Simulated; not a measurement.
Reactions of `BBN`.

Gas-phase electronic energies from the program, PBE0-D4/def2-TZVP geometries. CCSD(T)/CBS adds triple-zeta CCSD(T) − MP2 to the extrapolated MP2 energy (def2 sets, frozen cores). This one scheme is used for every species. DFT in def2-TZVPP. For Br, Ga outer-core shells are correlated without core-valence functions, which leaves a few kJ/mol of doubt a bond. Scalar relativity is left out up to krypton. One conformer a species, not always the lowest.

```json
{"reaction": "`BBN` + `C[SiH2][GaH2]` → `[BH2][GaH][SiH2]C` + `BN`", "r2SCAN-D4 (kJ/mol)": "-15", "ωB97M-V (kJ/mol)": "-13"}
{"reaction": "`BBN` + `[OH][AlH][CH2]S` → `B[O][AlH][CH2]S` + `BN`", "r2SCAN-D4 (kJ/mol)": "-162", "ωB97M-V (kJ/mol)": "-167"}
{"reaction": "`BBN` + `N=CO` → `BOC=N` + `BN`", "r2SCAN-D4 (kJ/mol)": "-129", "ωB97M-V (kJ/mol)": "-137"}
{"reaction": "`BBN` + H₂ → `BN` + BH₃", "r2SCAN-D4 (kJ/mol)": "-29", "ωB97M-V (kJ/mol)": "-39"}
{"reaction": "`BBN` + CH₄ → `BBC` + NH₃", "r2SCAN-D4 (kJ/mol)": "128", "ωB97M-V (kJ/mol)": "130"}
{"reaction": "`BBN` + `CBNC` → `BN(C)BC` + `BN`", "r2SCAN-D4 (kJ/mol)": "-121", "ωB97M-V (kJ/mol)": "-128"}
{"reaction": "`BBN` + `C=CCC` → `BBC=C` + `CCN`", "r2SCAN-D4 (kJ/mol)": "149", "ωB97M-V (kJ/mol)": "152"}
{"reaction": "`BBN` + `C=C[SiH3]` → `C=C([SiH3])BN` + BH₃", "r2SCAN-D4 (kJ/mol)": "-32", "ωB97M-V (kJ/mol)": "-36"}
{"reaction": "`BBN` + HBr → `BBBr` + NH₃", "r2SCAN-D4 (kJ/mol)": "38", "ωB97M-V (kJ/mol)": "43"}
{"reaction": "`BBN` + `NCS` → `NBC(N)S` + BH₃", "r2SCAN-D4 (kJ/mol)": "-15", "ωB97M-V (kJ/mol)": "-19"}
```

Problem. Give the CCSD(T)/CBS values in the same order. (Estimate.)

Solution. The calculation gave: -20, -164, -137, -39, 128, -128, 150, -38, 35, -19 kJ/mol.

Largest T1 diagnostic: 0.015, for `BOC=N`.

Wall times of runs on species here (2 to 14 atoms): PBE0-D4/def2-TZVPP single point (24 runs), 0.05 to 4.5 s each; B97M-V/def2-TZVPP single point (22 runs), 0.15 to 16 s each; PBE0-D4/def2-TZVP relaxation (24 runs), 0.15 s to 2.5 min each; PBE0-D4/def2-TZVP vibrational analysis (22 runs), 0.15 s to 3.3 min each. They ran on 2 to 4 threads of various AMD EPYC, Arm Neoverse and Intel Xeon processors (where recorded). Some hosts were shared, so the times are rough. The program was a development build.
